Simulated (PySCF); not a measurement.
Excitations are Tamm–Dancoff values on a coarser integration grid. The basis has no diffuse functions, so Rydberg states are missing or too high.

Z-matrix (Å, degrees):
```
B
H 1 1.2013
H 1 1.2013 2 121.88
H 1 1.3284 2 108.95 3 -128.16
B 4 1.3284 1 83.92 2 -112.45
H 5 1.2013 4 108.95 1 112.45
H 5 1.2013 6 121.88 4 -128.16
H 1 1.3284 2 108.95 4 -103.67
```
Charge 0, spin multiplicity 1.

Task: Estimate the S1 excitation (TDA), HOMO and adiabatic ionisation energy (no zero-point term) that ωB97X-D3(BJ)/def2-SVP // B3LYP-D3(BJ)/def2-SVP (PySCF) returns for this input.

Result: 
The S1 excitation (TDA) is 6.94 eV and the HOMO is -11.78 eV. The adiabatic ionisation energy (no zero-point term) is 11.49 eV.
